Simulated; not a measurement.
Reactions of C$_{2}$H$_{7}$BF$_{2}$Si (`C[SiH2]C(F)BF`).

Computed with an electronic-structure code on PBE0-D4/def2-TZVP structures; ΔE is electronic, products minus reactants. CBS: MP2 limit from def2 TZ/QZ plus the TZ coupled-cluster correction, frozen cores. This one scheme is used for every species. One conformer a species, not always the lowest.

Task: Order these by ΔE at CCSD(T)/CBS, lowest first. (Estimate.)
A. `C[SiH2]C(F)BF` + H₂ → `C[SiH2]CF` + `BF`
B. `C[SiH2]C(F)BF` + `BN` → `C[SiH2]BN` + `FBCF`
C. `C[SiH2]C(F)BF` + `[SiH3]N[SiH3]` → `FBN([SiH3])[SiH3]` + `C[SiH2]CF`
D. `C[SiH2]C(F)BF` + `C#C[SiH2]C=O` → `C#C[SiH2][SiH2]C` + `O=CC(F)BF`
E. `C[SiH2]C(F)BF` → `CC(F)BF` + `[SiH2]`
F. `C[SiH2]C(F)BF` + `C=CSC` → `C=CS[SiH2]C` + `CC(F)BF`
G. `C[SiH2]C(F)BF` → `C[Si](C)(F)BF`
H. `C[SiH2]C(F)BF` + H₂O → `C[SiH2]C(O)F` + `BF`

Result: G (-51.0 kcal/mol), C (-27.4 kcal/mol), F (-19.3 kcal/mol), D (-3.6 kcal/mol), A (-1.5 kcal/mol), B (+3.8 kcal/mol), H (+16.3 kcal/mol), E (+62.0 kcal/mol).

Largest T1 diagnostic: 0.015, for `C#C[SiH2]C=O`.

Wall times of runs on species here: PBE0-D4/def2-TZVP vibrational analysis (13 runs), 0.15 s to 3.3 min each. They ran on 2 to 4 threads of Arm Neoverse V1 or Arm Neoverse V2 (where recorded). Some shared hosts; development build.
